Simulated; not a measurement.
Species: Bh3+. Configuration: [Rn] 5f14 6d4.

Calculated with a radial shooting solver on a logarithmic mesh with Libxc functionals: scalar-relativistic Kohn-Sham, LB94 model potential, spin-polarised, spherical densities, finite nucleus; open shells are filled with parallel spins first (spin-orbit coupling, left out, can overturn this in heavy ions); Fermi nuclear charge, rms radius 5.97 fm (estimated from 0.836 A^(1/3) + 0.57 fm).

Energy parts (eV):
part                   energy
kinetic            1443208.14
electron-nucleus  -2960841.23
Hartree             405908.70
(The LB94 potential has no energy functional, so no total or exchange-correlation energy is given.)

Orbitals (lengths in bohr, moments of r in powers of bohr; <r^-3> diverges for s and p1/2):
orbital	occ.	eigenvalue (eV)	<r^-3>
1s up	1	-170408.0	-
1s down	1	-170408.0	-
2s up	1	-33979.42	-
2s down	1	-33979.38	-
2p up	3	-26343.35	93790
2p down	3	-26343.32	93790
3s up	1	-9016.170	-
3s down	1	-9016.107	-
3p up	3	-6965.032	24180
3p down	3	-6964.978	24180
3d up	5	-5593.170	2268
3d down	5	-5593.079	2268
4s up	1	-2530.621	-
4s down	1	-2530.508	-
4p up	3	-1867.499	6832
4p down	3	-1867.416	6832
4d up	5	-1345.398	601.7
4d down	5	-1345.321	601.7
4f up	7	-841.7623	141.1
4f down	7	-841.6926	141.1
5s up	1	-647.4943	-
5s down	1	-647.3117	-
5p up	3	-428.4190	1888
5p down	3	-428.2055	1888
5d up	5	-243.3425	142.6
5d down	5	-243.2302	142.4
5f up	7	-73.8149	21.82
5f down	7	-73.9892	21.69
6s up	1	-135.4737	-
6s down	1	-136.1030	-
6p up	3	-80.3455	336.6
6p down	3	-80.9693	338.2
6d up	4	-38.5759	14.13
6d down	0	-38.8696	14.47

The highest occupied level is 6d up at -38.576 eV. The configuration is held as typed, so some empty levels lie below it. Spin moment in Bohr magnetons: 4. The density falls to 0.001 e/bohr^3 at r = 3.60 bohr. For comparison, the ionisation energy in NIST's Atomic Spectra Database is 37.3 eV (semi-empirical). In exact Kohn-Sham theory the highest level is minus the ionisation energy, but local and semilocal functionals leave it too shallow, through self-interaction and a potential that decays too fast; potentials with the right tail come closer. The electron density at the nucleus is 2.573e+07 e/bohr^3 (large components only). Summed over all electrons, <r^2> = 51.83 bohr^2, which gives a Langevin (diamagnetic) susceptibility term of -41.1 x 10^-6 cm^3/mol.

The run behind this took 0.45 s of wall time on one thread (processor not recorded).
